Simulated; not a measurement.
Input file:

```yaml
crystal:
  periodic: [false, false, false]
  atoms:
    - { symbol: Ga, position_ang: [-0.5882, -0.54, -0.8492] }
    - { symbol: Cl, position_ang: [0.8576, 1.5693, -1.3972] }
    - { symbol: Cl, position_ang: [0.3514, -2.2388, -1.5884] }
    - { symbol: Cl, position_ang: [-2.6183, -0.1058, -0.8951] }
    - { symbol: H, position_ang: [0.8246, 1.0378, 0.2765] }
    - { symbol: "N", position_ang: [0.3244, 0.1167, 1.1039] }
    - { symbol: H, position_ang: [1.0806, -0.4063, 1.5288] }
    - { symbol: H, position_ang: [-0.2322, 0.567, 1.8208] }
basis:
  gaussian: { orbitals: def2-SVP }
hamiltonian:
  xc: b3lyp
relax:
  f_tol: 0.15
  max_steps: 25
  restrain:
    - { distance: [0, 5], at: 1.93, k: 30.0 }
    - { distance: [4, 1], at: 1.33, k: 30.0 }
    - { distance: [0, 1], at: 3.54, k: 30.0 }
    - { distance: [4, 5], at: 2.32, k: 30.0 }
```

Run as:

```bash
$ dft run input.yaml --threads 2 --pin off --max-ram 3072MiB --backend cpu --events-out ev --progress --plain --runs-dir out
```

Hardware: 2 threads of Intel(R) Xeon(R) Platinum 8488C (Sapphire Rapids) (shared host).

**Question.** Roughly how long does this run take, and how much memory?

**Answer.** 36 s, with a peak of 0.33 GiB, for 12 ionic steps.
